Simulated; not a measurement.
A set of 12 reactions (ligand exchange), with CCSD(T)/CBS values in kJ/mol:

| reaction | ΔE |
| --- | --- |
| `ClC[SiH2][TeH]` + PH₃ → `P[SiH2]CCl` + H₂Te | 44.9 |
| `[NH2][Al]([OH])[F]` + H₂S → `[NH2][Al]([OH])[SH]` + H–F | 70.4 |
| `ClC[SiH2][GeH3]` + `C[CH](O)[GaH2]` → `C[CH]([GaH2])O[SiH2][GeH3]` + `CCl` | -93.3 |
| `C=[CH][SnH2][CH3]` + HCl → `C=[CH][SnH2][Cl]` + CH₄ | -117.0 |
| `[Cl][Ag]` + `[SiH3]N[SiH3]` → `[SiH3][N]([SiH3])[Ag]` + HCl | 114.3 |
| `C[O][Ga]([CH3])[F]` + H–F → `C[O][Ga]([F])[F]` + CH₄ | -66.8 |
| `[SiH3][SnH2][Cl]` + `FCS` → `FC[S][SnH2][Cl]` + SiH₄ | -35.6 |
| `CSS[SiH3]` + `[NH2][Sn][OH]` → `[NH2][Sn][O][SiH3]` + `CSS` | -51.5 |
| `C[BH][GeH2][SiH3]` + `S[CH2][GeH3]` → `[SiH3]S[CH2][GeH3]` + `C[BH][GeH3]` | -30.4 |
| `F[SiH2]OBS` + NH₃ → `NBO[SiH2]F` + H₂S | -48.6 |
| `N[SiH2][SiH2]CO` + HBr → `OC[SiH2]Br` + `N[SiH3]` | -110.1 |
| `[OH][Zr]([F])([F])[SeH]` + NH₃ → `[NH2][Zr]([OH])([F])[F]` + H₂Se | 42.1 |

Gas-phase electronic energies from the program, PBE0-D4/def2-TZVP geometries. CBS: MP2 limit from def2 TZ/QZ plus the TZ coupled-cluster correction, frozen cores. This one scheme is used for every species. DFT in def2-TZVPP. B3LYP here is the variant with VWN-RPA as its local correlation; programs differ in this. def2 core potentials past Kr. For Ag, Br, Ga, Ge, Se, Sn, Te, Zr outer-core shells are correlated without core-valence functions, which leaves a few kJ/mol of doubt a bond. Scalar relativity is left out up to krypton. Each species was taken in one conformer, which may not be the lowest. Close contacts that the SMILES don't draw, and that count in the energies: Ga···O 2.32 Å in `C[CH](O)[GaH2]`; O···Ga 2.40 Å in `C[CH]([GaH2])O[SiH2][GeH3]`.

(1) Give the mean, mean absolute and largest difference (level minus CCSD(T)/CBS, kJ/mol) for: r2SCAN-D4, PBE0-D4, B3LYP-D4, ωB97X-V, B2PLYP, PBE, HF/def2-TZVPP, MP2/def2-TZVPP, SCS-MP2/def2-TZVPP, CCSD/def2-TZVPP, SCS-MP2/def2-QZVPP, HF/CBS(def2), MP2/CBS(def2), CCSD/CBS(def2). (Estimate.)

The largest T1 diagnostic in the set is 0.019, for `[SiH3][N]([SiH3])[Ag]` (customary mark 0.02).

CCSD(T)/CBS is a level of theory with its own doubt, and the functionals carry their triple-zeta basis error, so these figures describe this set and don't rank the functionals.

Results:

(1) Computed: 
| level | mean | mean absolute | largest |
| --- | --- | --- | --- |
| r2SCAN-D4 | -0.6 | 4.2 | -14.4 |
| PBE0-D4 | 2.3 | 5.5 | 11.2 |
| B3LYP-D4 | -2.1 | 4.5 | -11.2 |
| ωB97X-V | -1.5 | 4.5 | -14.2 |
| B2PLYP | -2.3 | 4.5 | -17.1 |
| PBE | 4.0 | 7.6 | 17.6 |
| HF/def2-TZVPP | -6.7 | 17.3 | 45.9 |
| MP2/def2-TZVPP | -2.8 | 4.4 | -16.4 |
| SCS-MP2/def2-TZVPP | -4.2 | 5.5 | -17.3 |
| CCSD/def2-TZVPP | -1.7 | 4.6 | -12.3 |
| SCS-MP2/def2-QZVPP | -3.7 | 5.2 | -13.0 |
| HF/CBS(def2) | -7.1 | 18.4 | 46.3 |
| MP2/CBS(def2) | -1.5 | 4.4 | -11.8 |
| CCSD/CBS(def2) | -0.4 | 2.8 | 8.7 |

Wall-clock times of runs on species here (2 to 17 atoms): PBE0-D4/def2-TZVPP single point (43 runs), 0.15 to 7 s each on 2 to 4 threads, plus one NVIDIA H100 GPU for one of the runs; wB97X-V/def2-TZVPP single point (43 runs), 0.4 to 16 s each on 2 to 4 threads, plus one NVIDIA H100 GPU for one of the runs; MP2/def2-QZVPP single point (29 runs), 4.1 to 46 s each on 2 to 4 threads, plus one NVIDIA H100 GPU for 4 of the runs; PBE0-D4/def2-TZVP vibrational analysis (34 runs), 1.2 s to 5.2 min each on 2 to 4 threads, plus one NVIDIA H100 GPU for 2 of the runs. They ran on various AMD EPYC, Arm Neoverse and Intel Xeon processors (where recorded). Some hosts and some GPUs were shared, so the times are rough. The program was a development build.
